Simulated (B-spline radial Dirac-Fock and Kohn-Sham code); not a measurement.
## Diagram lines of Th³⁴⁺

System: Th³⁴⁺ in the configuration [Kr] 4d10 4f10.

Calculated with a B-spline atomic structure program, using Dirac-Fock ΔSCF + Breit + QED. A line energy is the difference of two single-hole energies; the list is a selection of electric-dipole transitions between resolved j subshells. Correlation and solid-state effects are left out.

| line | energy (eV) | wavelength (Å) |
| --- | --- | --- |
| Kβ2' (K-N3) | 108801.3 | 0.11395 |
| Kβ2'' (K-N2) | 108582.8 | 0.11418 |
| Kβ1 (K-M3) | 105635.4 | 0.11737 |
| Kβ3 (K-M2) | 104845.9 | 0.11825 |
| Kα1 (K-L3) | 93358.3 | 0.13280 |
| Kα2 (K-L2) | 89963.0 | 0.13782 |
| Lγ3 (L1-N3) | 19620.2 | 0.63192 |
| Lγ2 (L1-N2) | 19401.7 | 0.63904 |
| Lγ1 (L2-N4) | 19092.7 | 0.64938 |
| Lγ5 (L2-N1) | 18461.4 | 0.67159 |
| Lβ3 (L1-M3) | 16454.3 | 0.75350 |
| Lβ1 (L2-M4) | 16226.5 | 0.76408 |
